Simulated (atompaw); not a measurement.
Scattering properties, PAW (atompaw) potential for La (Z = 57)

```
Element                 : lanthanum
Generator               : atompaw 4.2.0.5
Type                    : PAW
Functional              : PBE
Relativity              : scalar-relativistic
Frozen core             : [Kr] 4d10
Valence charge          : 11
Reference configuration : 4f0 5s2 5p6 5d1 6s0.5 6p0 (charge +1.5)
Partial waves           : 5s (bound); 6s (bound); 5p (bound); 6p (bound, empty); 5d (bound); 5d channel at 0.85 Ry; 4f (bound, empty); 4f channel at 0.6 Ry
Local potential         : troulliermartins scheme with l = 4 at 0 Ry, radius 2.30 bohr
Core correction         : smooth core density matched at 1.55 bohr
Augmentation charge     : sinc compensation charge, radius 2.90 bohr; PAW radius 3.00 bohr; waves and projectors: bloechl
```

The phase is arctan(r·u′/u) with u = r·R(r), unwrapped; energies in Ry, scanned from -6 to 5 Ry. A pole is an energy at which the radial function vanishes at the test radius. The pseudo phase is shifted by a multiple of π to meet the all-electron one at the reference energy, and phase errors are pseudo minus all-electron; the curves can meet again beyond the range given. Levels narrower than the energy grid can be missing from the lists of poles.

```
channel  radius (bohr)  reference energy (Ry)  poles, all-electron      poles, pseudo  unbroken range about the reference energy with phases within 0.05 rad  phase error 1 Ry above the reference energy (rad)
      s           3.00                  -0.80          -3.43, 2.27  -3.43, 0.63, 3.13                                                             below -0.2                                             -0.104
      p           3.00                  -0.56          -2.07, 3.49        -2.07, 2.72                                                              below 0.6                                             -0.028
      d           3.00                  -0.85                -0.03              -0.03                                                              below 2.4                                             -0.000
      f           3.00                  -0.99          -0.93, 2.58        -0.93, 2.77                                                              below 3.4                                             +0.002
```

Phases in the d channel:

| E (Ry) | all-electron | pseudo |
| --- | --- | --- |
| -6.00 | 1.422 | 1.422 |
| -5.52 | 1.414 | 1.414 |
| -5.04 | 1.405 | 1.404 |
| -4.56 | 1.393 | 1.393 |
| -4.08 | 1.379 | 1.379 |
| -3.60 | 1.361 | 1.361 |
| -3.12 | 1.337 | 1.336 |
| -2.64 | 1.300 | 1.300 |
| -2.16 | 1.239 | 1.238 |
| -1.68 | 1.104 | 1.104 |
| -1.20 | 0.561 | 0.560 |
| -0.72 | -1.115 | -1.115 |
| -0.24 | -1.503 | -1.503 |
| 0.24 | -1.634 | -1.634 |
| 0.72 | -1.723 | -1.723 |
| 1.20 | -1.823 | -1.823 |
| 1.68 | -1.992 | -1.993 |
| 2.16 | -2.465 | -2.484 |
| 2.64 | -3.733 | -3.787 |
| 3.12 | -4.316 | -4.344 |
| 3.60 | -4.498 | -4.520 |
| 4.08 | -4.586 | -4.607 |
| 4.56 | -4.639 | -4.663 |

Cost: the atompaw run behind this took 8 s (wall time) on one thread (processor not recorded).
